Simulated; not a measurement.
Hg V, 76 electrons, occupied as [Kr] 4d10 4f14 5s1 5p6 5d8 6d1 (not the ground configuration). Calculated with a radial shooting solver on a logarithmic mesh with Libxc functionals: scalar-relativistic Kohn-Sham, r2SCAN, spin-polarised, spherical densities, finite nucleus; open shells are filled with parallel spins first (spin-orbit coupling, left out, can overturn this in heavy ions); meta-GGA in the generalised Kohn-Sham scheme; Fermi nuclear charge, rms radius 5.4648 fm.

Normalised radial functions P(r) = r R(r), r in bohr:

| r | 4f down | 5d down |
|---|---|---|
| 0.002154 | 0.0000 | 0.0001 |
| 0.002507 | 0.0000 | 0.0001 |
| 0.002942 | 0.0000 | 0.0002 |
| 0.003425 | 0.0000 | 0.0003 |
| 0.003987 | 0.0000 | 0.0004 |
| 0.004642 | 0.0000 | 0.0006 |
| 0.005447 | 0.0000 | 0.0009 |
| 0.006342 | 0.0000 | 0.0014 |
| 0.007383 | 0.0000 | 0.0021 |
| 0.008595 | 0.0001 | 0.0031 |
| 0.01009 | 0.0002 | 0.0047 |
| 0.01174 | 0.0003 | 0.0070 |
| 0.01367 | 0.0005 | 0.0102 |
| 0.01591 | 0.0008 | 0.0150 |
| 0.01867 | 0.0014 | 0.0221 |
| 0.02174 | 0.0024 | 0.0316 |
| 0.02531 | 0.0041 | 0.0447 |
| 0.02946 | 0.0070 | 0.0624 |
| 0.03457 | 0.0119 | 0.0871 |
| 0.04025 | 0.0196 | 0.1170 |
| 0.04686 | 0.0317 | 0.1536 |
| 0.05455 | 0.0505 | 0.1960 |
| 0.06402 | 0.0809 | 0.2443 |
| 0.07452 | 0.1239 | 0.2886 |
| 0.08676 | 0.1855 | 0.3239 |
| 0.101 | 0.2706 | 0.3401 |
| 0.1185 | 0.3901 | 0.3239 |
| 0.138 | 0.5339 | 0.2661 |
| 0.1606 | 0.7050 | 0.1612 |
| 0.187 | 0.8952 | 0.0135 |
| 0.2195 | 1.0997 | -0.1697 |
| 0.2555 | 1.2763 | -0.3385 |
| 0.2974 | 1.4118 | -0.4626 |
| 0.3462 | 1.4826 | -0.5033 |
| 0.4063 | 1.4703 | -0.4288 |
| 0.473 | 1.3747 | -0.2449 |
| 0.5507 | 1.2112 | 0.0236 |
| 0.6411 | 1.0027 | 0.3322 |
| 0.7523 | 0.7655 | 0.6406 |
| 0.8758 | 0.5510 | 0.8637 |
| 1.02 | 0.3678 | 0.9830 |
| 1.187 | 0.2261 | 0.9897 |
| 1.393 | 0.1225 | 0.8908 |
| 1.622 | 0.0614 | 0.7293 |
| 1.888 | 0.0271 | 0.5409 |
| 2.198 | 0.0104 | 0.3609 |
| 2.579 | 0.0031 | 0.2078 |
| 3.002 | 0.0008 | 0.1073 |
| 3.495 | 0.0002 | 0.0474 |
| 4.069 | 0.0000 | 0.0175 |
| 4.775 | 0.0000 | 0.0049 |
| 5.559 | 0.0000 | 0.0011 |
| 6.471 | 0.0000 | 0.0002 |
| 7.534 | 0.0000 | 0.0000 |
| 8.841 | 0.0000 | 0.0000 |
| 10.29 | 0.0000 | 0.0000 |

4f down: eigenvalue -160.86 eV, 0 radial nodes, <r> = 0.479 bohr, 90 % of the charge inside 0.763 bohr. 5d down: eigenvalue -64.436 eV, 2 radial nodes at r = 0.189, 0.544 bohr, <r> = 1.29 bohr, 90 % of the charge inside 1.91 bohr.

The run behind this took 0.24 s (wall time) on one thread of Arm Neoverse V2. The host was shared with other jobs, which can slow a run.
